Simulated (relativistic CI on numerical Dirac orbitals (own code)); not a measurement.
## Forbidden transitions in Ts89+

These numbers are calculated, not measured: Dirac-Coulomb-Breit CI, KLI orbitals optimised for each configuration, model QED (radiative potential, 1s self-energy scaled to tabulated hydrogen-like ionisation energies up to Z = 110 and extrapolated), unscaled Slater integrals (own radial code, finite nucleus).

Configurations in the expansion (outside the closed core [Ne] 3s2): 3p6.3d10, 3p6.3d9.4s, 3p6.3d9.4p, 3p6.3d9.4d, 3p6.3d8.4s2, 3p5.3d10.4s, 3p6.3d9.4f, 3p6.3d8.4s.4p, 3p5.3d10.4p, 3p6.3d8.4s.4d, 3p6.3d8.4p2, 3p6.3d9.5s, 3p5.3d9.4s2, 3p5.3d10.4d, 3p6.3d9.5p, 3p6.3d8.4p.4d. Levels of other configurations are missing.

| λ vac (Å) | Lower | Upper | Type | A (s⁻¹) | log gf |
| --- | --- | --- | --- | --- | --- |
| 1.8217 | 3p6.3d10 1S_0 [1] | 3p6.3d9.4d 3D_2 [50] | E2 | 2.13e+11 | -3.28 |
| 1.8833 | 3p6.3d10 1S_0 [1] | 3p6.3d9.4f 1D°_2 [41] | M2 | 1.13e+11 | -3.52 |
| 1.9909 | 3p6.3d10 1S_0 [1] | 3p6.3d9.4d 1D_2 [25] | E2 | 8.60e+11 | -2.59 |
| 2.1698 | 3p6.3d10 1S_0 [1] | 3p5.3d10.4p 3D_2 [17] | E2 | 8.04e+11 | -2.55 |
| 2.5437 | 3p6.3d9.4s 3D_2 [7] | 3p6.3d8.4s2 3P_0 [133] | E2 | 3.23e+11 | -3.50 |
| 2.5577 | 3p6.3d9.4s 3D_3 [2] | 3p6.3d8.4s2 3P_1 [103] | E2 | 1.47e+11 | -3.36 |
| 2.5614 | 3p6.3d9.4s 3D_3 [2] | 3p6.3d8.4s2 1G_4 [102] | E2 | 4.70e+10 | -3.38 |
| 2.5638 | 3p6.3d9.4s 1D_2 [3] | 3p6.3d8.4s2 1G_4 [102] | E2 | 1.08e+11 | -3.02 |
| 2.5641 | 3p6.3d9.4s 3D_3 [2] | 3p6.3d8.4s2 3P_2 [101] | E2 | 1.27e+11 | -3.21 |
| 2.5665 | 3p6.3d9.4s 1D_2 [3] | 3p6.3d8.4s2 3P_2 [101] | E2 | 2.86e+10 | -3.85 |
| 2.5675 | 3p6.3d9.4s 3D_1 [6] | 3p6.3d8.4s2 3F_2 [132] | E2 | 8.88e+10 | -3.36 |
| 2.5687 | 3p6.3d9.4s 3D_2 [7] | 3p6.3d8.4s2 3F_2 [132] | E2 | 2.18e+11 | -2.97 |
| 2.5697 | 3p6.3d9.4p 3F°_3 [5] | 3p6.3d8.4s.4p 3H°_5 [115] | E2 | 1.28e+11 | -2.86 |
| 2.5738 | 3p6.3d9.4s 3D_3 [2] | 3p6.3d8.4s2 3F_3 [100] | E2 | 9.18e+10 | -3.19 |
| 2.5762 | 3p6.3d9.4s 1D_2 [3] | 3p6.3d8.4s2 3F_3 [100] | E2 | 6.21e+10 | -3.36 |
| 2.5964 | 3p6.3d10 1S_0 [1] | 3p6.3d9.4s 3D_2 [7] | E2 | 1.20e+11 | -3.22 |
| 2.8889 | 3p6.3d9.4s 1D_2 [3] | 3p6.3d8.4s2 1S_0 [78] | E2 | 2.39e+11 | -3.52 |
| 2.8948 | 3p6.3d9.4p 3F°_3 [5] | 3p6.3d8.4s.4p 3P°_1 [92] | E2 | 9.58e+10 | -3.44 |
| 2.9071 | 3p6.3d9.4s 3D_1 [6] | 3p6.3d8.4s2 3P_1 [103] | E2 | 1.04e+11 | -3.40 |
| 2.9133 | 3p6.3d9.4s 3D_2 [7] | 3p6.3d8.4s2 1G_4 [102] | E2 | 1.15e+11 | -2.88 |
| 2.9141 | 3p6.3d9.4s 3D_3 [2] | 3p6.3d8.4s2 1D_2 [77] | E2 | 4.51e+10 | -3.54 |
| 2.9152 | 3p6.3d9.4s 3D_1 [6] | 3p6.3d8.4s2 3P_2 [101] | E2 | 8.16e+10 | -3.28 |
| 2.9171 | 3p6.3d9.4s 1D_2 [3] | 3p6.3d8.4s2 1D_2 [77] | E2 | 1.82e+11 | -2.94 |
| 2.9211 | 3p6.3d9.4p 3P°_2 [4] | 3p6.3d8.4s.4p 3D°_1 [88] | E2 | 1.41e+11 | -3.27 |
| 2.9225 | 3p6.3d9.4p 3F°_3 [5] | 3p6.3d8.4s.4p 1D°_2 [87] | E2 | 1.49e+11 | -3.02 |
| 2.9239 | 3p6.3d9.4p 3F°_3 [5] | 3p6.3d8.4s.4p 3D°_3 [86] | E2 | 5.92e+10 | -3.27 |
| 2.9267 | 3p6.3d9.4s 3D_3 [2] | 3p6.3d8.4s2 3F_4 [76] | E2 | 1.52e+11 | -2.75 |
| 2.9278 | 3p6.3d9.4s 3D_1 [6] | 3p6.3d8.4s2 3F_3 [100] | E2 | 4.46e+10 | -3.40 |
| 2.9292 | 3p6.3d9.4s 3D_2 [7] | 3p6.3d8.4s2 3F_3 [100] | E2 | 6.61e+10 | -3.23 |
| 2.9298 | 3p6.3d9.4s 1D_2 [3] | 3p6.3d8.4s2 3F_4 [76] | E2 | 7.16e+10 | -3.08 |
| 2.9330 | 3p6.3d9.4p 3P°_2 [4] | 3p6.3d8.4s.4p 3D°_3 [85] | E2 | 1.94e+11 | -2.76 |
| 2.9339 | 3p6.3d9.4p 3F°_3 [5] | 3p6.3d8.4s.4p 3D°_3 [85] | E2 | 3.19e+10 | -3.54 |
| 2.9341 | 3p6.3d9.4p 3P°_2 [4] | 3p6.3d8.4s.4p 3D°_2 [83] | E2 | 8.67e+10 | -3.25 |
| 2.9348 | 3p6.3d9.4p 3F°_3 [5] | 3p6.3d8.4s.4p 3F°_4 [84] | E2 | 1.75e+11 | -2.69 |
| 2.9367 | 3p6.3d9.4p 3F°_4 [12] | 3p6.3d8.4s.4p 5F°_5 [145] | E2 | 8.18e+10 | -2.93 |
| 2.9374 | 3p6.3d9.4p 3F°_3 [5] | 3p6.3d8.4s.4p 3G°_5 [82] | E2 | 2.06e+10 | -3.53 |
| 2.9423 | 3p6.3d9.4p 3F°_4 [12] | 3p6.3d8.4s.4p 5G°_6 [144] | E2 | 2.01e+10 | -3.47 |
| 2.9474 | 3p6.3d9.4p 3P°_2 [4] | 3p6.3d8.4s.4p 5D°_4 [81] | E2 | 3.26e+10 | -3.42 |
| 2.9484 | 3p6.3d9.4p 3F°_3 [5] | 3p6.3d8.4s.4p 5D°_4 [81] | E2 | 3.29e+10 | -3.41 |
| 2.9554 | 3p6.3d10 1S_0 [1] | 3p6.3d9.4s 1D_2 [3] | E2 | 1.33e+11 | -3.06 |
| 5.8748 | 3p6.3d9.4p 3P°_2 [4] | 3p6.3d9.4f 3D°_2 [35] | E2 | 3.65e+10 | -3.02 |
| 5.8854 | 3p6.3d9.4p 3F°_2 [8] | 3p6.3d9.4f 3H°_4 [56] | E2 | 4.52e+10 | -2.68 |
| 5.8937 | 3p6.3d9.4p 3F°_3 [5] | 3p6.3d9.4f 3H°_5 [34] | E2 | 4.50e+10 | -2.59 |
| 6.1189 | 3p6.3d9.4s 3D_2 [7] | 3p6.3d9.4d 3G_4 [49] | E2 | 5.34e+10 | -2.57 |
| 6.1210 | 3p6.3d9.4s 3D_3 [2] | 3p6.3d9.4d 3G_5 [23] | E2 | 5.35e+10 | -2.48 |

Terms are leading LS components. Brackets give the number of a level in order of energy, since labels repeat. The list gives strong lines, with weight on those to low levels, among the lowest 200 of 839 levels, so that lines to higher ones, which can be the strongest, are missing. Levels whose partners in the same complex of configurations lie outside the list can be far off, and so can their lines. Rates are taken at the computed energies, electric ones in the length gauge.

At this charge energies of transitions that change n are usually good to better than 1 %, and those within a shell (Δn = 0) to a few per cent.

LS names give the leading component of a level, which can be under half, so a name can repeat, a term be missing and a line seem to break the LS rules.

Cost: the calculation behind this took 1.4 s of wall time on one thread (processor not recorded).
